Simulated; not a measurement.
The same molecule with X = B, Al, Ga. PBE0-D4/def2-TZVP geometries, multiplicity 1. Each molecule was computed in one conformer, which needn't be the lowest.

Scalar relativity is left out up to krypton.

```json
{"X": "Al", "molecule": "`CC[SiH2][AlH2]`", "mean X–H bond length / Å": "1.592", "mean X–Si bond length / Å": "2.459", "HOMO energy (ωB97M-V/def2-TZVPP) / eV": "-9.23", "size of the dipole moment (B3LYP/def2-TZVPP) / D": "0.93", "HOMO–LUMO gap (PBE0/def2-TZVPP) / eV": "5.28"}
{"X": "Ga", "molecule": "`CC[SiH2][GaH2]`", "mean X–H bond length / Å": "1.577", "mean X–Si bond length / Å": "2.414", "HOMO energy (ωB97M-V/def2-TZVPP) / eV": "-9.31", "size of the dipole moment (B3LYP/def2-TZVPP) / D": "1.05", "HOMO–LUMO gap (PBE0/def2-TZVPP) / eV": "5.29"}
```

Give the row for X = B, `B[SiH2]CC`. (An estimate is asked.)

The program gave:
```json
{"X": "B", "molecule": "`B[SiH2]CC`", "mean X–H bond length / Å": "1.197", "mean X–Si bond length / Å": "2.009", "HOMO energy (ωB97M-V/def2-TZVPP) / eV": "-10.18", "size of the dipole moment (B3LYP/def2-TZVPP) / D": "0.80", "HOMO–LUMO gap (PBE0/def2-TZVPP) / eV": "5.70"}
```

From B to Ga the mean X–H bond length isn't monotonic: highest at Al, lowest at B; the mean X–Si bond length isn't monotonic: highest at Al, lowest at B; the HOMO energy (ωB97M-V/def2-TZVPP) isn't monotonic: highest at Al, lowest at B; the HOMO–LUMO gap (PBE0/def2-TZVPP) isn't monotonic: highest at B, lowest at Al. Dipoles are sizes alone, and their direction can turn along the series.

B3LYP here is the variant with VWN-RPA as its local correlation; programs differ in this.

Wall-clock times of runs on species here (13 atoms): PBE0-D4/def2-TZVPP single point (3 runs), 2.2 to 3.4 s each; B97M-V/def2-TZVPP single point (2 runs), 4.8 to 8.5 s each; wB97M-V/def2-TZVPP single point (3 runs), 7 to 13 s each; PBE0-D4/def2-TZVP relaxation (3 runs), 33 to 42 s each; PBE0-D4/def2-TZVP vibrational analysis (2 runs), 1.9 to 2.2 min each. They ran on 4 threads of various Arm Neoverse and Intel Xeon processors. The hosts were shared, so the times are rough. The program was a development build.
